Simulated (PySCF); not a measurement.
**From KT3/pcSseg-2 to PBE0/pcSseg-2: the HOMO–LUMO gap of 8 molecules**

Settings: PySCF, density fitting, no solvent, no relativity; the PBE0-D3(BJ)/def2-TZVP geometry of a molecule is the same in every run. Shieldings use GIAOs. KT3: no exact exchange; PBE0: 25 % exact exchange.

HOMO–LUMO gap (eV):

| molecule | KT3/pcSseg-2 | PBE0/pcSseg-2 |
| --- | --- | --- |
| O=C(O)C(F)(F)F | 5.47 | 8.12 |
| Cc1cccnc1 | 4.32 | 6.52 |
| Cc1ccccn1 | 4.41 | 6.61 |
| Cc1ccncc1 | 4.43 | 6.64 |
| F[Si](F)(F)S | 6.09 | 8.29 |
| O=C=C=C=O | 4.66 | 6.62 |
| CC(C)(C)C(=O)F | 5.79 | 8.37 |
| O=BF | 7.22 | ? |

Q: Predict the missing value of `O=BF` from the other molecules.

A: The functional change moves the other 7 molecules by +2.29 eV on average (standard deviation 0.24), which puts `O=BF` at 7.22 + 2.29 = 9.51 eV. A straight line through the pairs, y = 1.175x + 1.41, gives 9.89 eV. The run gave 9.83 eV: the mean change misses by 0.32, the line by 0.06 eV.

Q: Which of the two rules would one have trusted beforehand?

A: Leaving out each listed molecule in turn and predicting it from the rest, the mean change misses by 0.220 eV on average and the line by 0.224; so neither has a clear lead.

Q: How even is the effect, and which conclusions about the order would change?

A: Among the 7 molecules with both values given it runs from +1.96 eV for `O=C=C=C=O` to +2.65 eV for `O=C(O)C(F)(F)F`; `O=BF` moves by +2.61 eV, inside this range. The change is of one sign for all of them. Of the 21 pairs among the 7, 2 change order, the widest-spaced at KT3/pcSseg-2 being `CC(C)(C)C(=O)F` and `F[Si](F)(F)S`, 0.30 eV apart there.

The figures describe these molecules alone; neither level is taken as the truth.

Wall-clock times with 3 to 16 atoms in the input: PBE0/pcSseg-2 NMR shielding (8 runs), 3.7 to 81 s each; KT3/pcSseg-2 NMR shielding (8 runs), 3.2 s to 1.8 min each. They ran on one thread of various AMD EPYC, Arm Neoverse and Intel Xeon processors. The times give a sense of scale, and aren't a controlled comparison. The hosts were shared with other jobs, which can slow a run.
